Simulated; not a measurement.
Q: The mean radii <r> (bohr) of the occupied orbitals of an atom or ion are listed with their occupations. All-electron calculation, scalar-relativistic Kohn-Sham, PBEsol, spin-polarised, spherical densities, finite nucleus; Fermi nuclear charge, rms radius of each element as measured or else 0.836 A^(1/3) + 0.57 fm. Program: a radial shooting solver on a logarithmic mesh with Libxc functionals.

orbital  occ.      <r>
1s down     1  0.01240
1s up       1  0.01240
2s up       1  0.05200
2s down     1  0.05200
2p up       3  0.04936
2p down     3  0.04936
3s up       1   0.1344
3s down     1   0.1344
3p up       3   0.1401
3p down     3   0.1401
3d up       5   0.1278
3d down     5   0.1278
4s up       1   0.2890
4s down     1   0.2890
4p up       3   0.3141
4p down     3   0.3141
4d up       5   0.3248
4d down     5   0.3247
4f up       7   0.3157
4f down     7   0.3156
5s up       1   0.5897
5s down     1   0.5889
5p up       3   0.6675
5p down     3   0.6665
5d up       5   0.7739
5d down     5   0.7729
6s up       1    1.299
6s down     1    1.307
6p up       3    1.636
6p down     3    1.655
5f up       7    1.170
5f down     3    1.197

Name the element and its charge. Open shells, if any, are filled with parallel spins first.

A: Z = 98, californium, charge +2: Cf2+ in [Rn] 5f10. The 1s radius gives Z: for a bare nucleus <r> = (2 gamma + 1)/(2Z) with gamma = sqrt(1 - (Z/c)^2), 0.01223 bohr for Z = 98, and screening makes it slightly larger (0.01240 here). The occupations add up to 96, and the charge is Z minus that.

Cost: the calculation behind this took 0.33 s on one thread (processor not recorded).
